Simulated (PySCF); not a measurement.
Geometry:
```
atom   x (Å)   y (Å)   z (Å)
 Ru1   0.003   0.138  -0.531
  C2  -0.966   0.395   1.494
  C3   0.050   1.410   1.389
  C4   1.297   0.764   1.266
  C5   1.070  -0.658   1.294
  C6  -0.323  -0.870   1.469
  H7  -2.033   0.569   1.624
  H8  -0.114   2.486   1.393
  H9   2.264   1.254   1.158
 H10   1.833  -1.432   1.246
 H11  -0.816  -1.840   1.468
 C12   1.322   0.083  -1.840
 O13   2.155   0.064  -2.628
 C14  -1.080   1.209  -1.594
 O15  -1.753   1.888  -2.228
 C16  -0.829  -1.498  -1.454
 O17  -1.095  -2.529  -0.895
 H18  -1.040  -1.417  -2.556
```

Geometry: PBE0-D3(BJ)/def2-SVP; GIAO absolute shieldings from PySCF, gas phase, scalar relativity only through the core potential, averaged over equivalent atoms.

At B3LYP/pcSseg-1 (def2-TZVP on Ru) (257 basis functions, 3.8 min wall time (3.3 min CPU) on 1 thread of an Intel Xeon, shared host):
```json
{"atoms": "C16", "σ (ppm)": "-70.1"}
{"atoms": "C12/C14", "σ (ppm)": "-44.8"}
{"atoms": "C2/C3/C4/C5/C6", "σ (ppm)": "82.2"}
{"atoms": "H18", "σ (ppm)": "18.47"}
{"atoms": "H7/H8/H9/H10/H11", "σ (ppm)": "26.36"}
{"atoms": "O17", "σ (ppm)": "-477.1"}
{"atoms": "O13/O15", "σ (ppm)": "-75.1"}
```

Estimate the result of repeating the calculation with PBE0/pcSseg-1 (def2-TZVP on Ru).

## Answers


```json
{"atoms": "C16", "σ at PBE0/pcSseg-1 (def2-TZVP on Ru)": "-62.6", "change": "+7.5"}
{"atoms": "C12/C14", "σ at PBE0/pcSseg-1 (def2-TZVP on Ru)": "-39.5", "change": "+5.3"}
{"atoms": "C2/C3/C4/C5/C6", "σ at PBE0/pcSseg-1 (def2-TZVP on Ru)": "88.4", "change": "+6.2"}
{"atoms": "H18", "σ at PBE0/pcSseg-1 (def2-TZVP on Ru)": "18.37", "change": "-0.10"}
{"atoms": "H7/H8/H9/H10/H11", "σ at PBE0/pcSseg-1 (def2-TZVP on Ru)": "26.17", "change": "-0.19"}
{"atoms": "O17", "σ at PBE0/pcSseg-1 (def2-TZVP on Ru)": "-477.2", "change": "-0.1"}
{"atoms": "O13/O15", "σ at PBE0/pcSseg-1 (def2-TZVP on Ru)": "-73.4", "change": "+1.7"}
```

The largest change is at C16 (carbon bonded to O, Ru, H). Cost: 257 basis functions, 5 min wall time (4.2 min CPU) on 1 thread of an Intel Xeon, shared host. The order of the carbon signals is the same at both levels.

Ru is described by an effective core potential, so it has no shielding of its own here; spin–orbit effects on the atoms bonded to it, which can be large, are absent, and the values of these neighbours are rough. The averaged C atoms aren't alike in the static structure (σ from 53 to 94 ppm); the average presumes fast exchange among these sites.
